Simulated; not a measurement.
All-electron atom: the iron ion Fe3+ in [Ne] 3s2 3p5 3d5 4s1 (not the ground configuration). Calculated with a radial shooting solver on a logarithmic mesh with Libxc functionals: scalar-relativistic Kohn-Sham, BLYP, spin-unpolarised, spherical densities, point nucleus.

Local quantities along the radius. ELF = 1/(1 + alpha^2) is the electron localisation function; alpha = (tau - tau_W)/tau_unif compares the Pauli kinetic energy density with that of the uniform gas. tau is taken from the large components.

| r (bohr) | ELF | alpha |
|---|---|---|
| 0.002874 | 1.000 | 0.01620 |
| 0.003742 | 1.000 | 0.01688 |
| 0.004873 | 1.000 | 0.01803 |
| 0.006345 | 1.000 | 0.01981 |
| 0.008262 | 0.999 | 0.02257 |
| 0.01076 | 0.999 | 0.02689 |
| 0.01401 | 0.999 | 0.03391 |
| 0.01824 | 0.998 | 0.04599 |
| 0.02375 | 0.995 | 0.06840 |
| 0.03093 | 0.987 | 0.1141 |
| 0.04027 | 0.955 | 0.2177 |
| 0.05244 | 0.819 | 0.4695 |
| 0.06828 | 0.489 | 1.022 |
| 0.08891 | 0.280 | 1.605 |
| 0.1158 | 0.374 | 1.293 |
| 0.1507 | 0.665 | 0.7104 |
| 0.1963 | 0.817 | 0.4726 |
| 0.2556 | 0.776 | 0.5376 |
| 0.3328 | 0.388 | 1.256 |
| 0.4334 | 0.174 | 2.182 |
| 0.5688 | 0.507 | 0.9861 |
| 0.7407 | 0.747 | 0.5814 |
| 0.9645 | 0.688 | 0.6732 |
| 1.256 | 0.391 | 1.247 |
| 1.635 | 0.143 | 2.453 |
| 2.129 | 0.149 | 2.387 |
| 2.773 | 0.342 | 1.386 |
| 3.611 | 0.507 | 0.9853 |
| 4.701 | 0.412 | 1.194 |
| 6.122 | 0.114 | 2.784 |

On this mesh the ELF has minima near r = 0.089, 0.43, 1.9 bohr, which separate the shells, and maxima near 0.22 (0.82), 0.74 (0.75), 3.6 (0.51).

Self-consistent cycle (total energy in hartree, residual of the potential): 1: -1265.194094, 6e+00; 2: -1267.265076, 3e+00; 3: -1268.068576, 3e-01; 4: -1268.073566, 3e-01; 5: -1268.085890, 6e-03; 6: -1268.085924, 1e-03; 7: -1268.085924, 1e-04; 8: -1268.085924, 2e-05; 9: -1268.085924, 7e-06; 10: -1268.085924, 3e-06; 11: -1268.085924, 1e-06; 12: -1268.085924, 8e-08; 13: -1268.085924, 8e-09; 14: -1268.085924, 5e-10.

The calculation behind this took 0.12 s (wall time) on one thread of Arm Neoverse N1. The host was shared with other jobs.
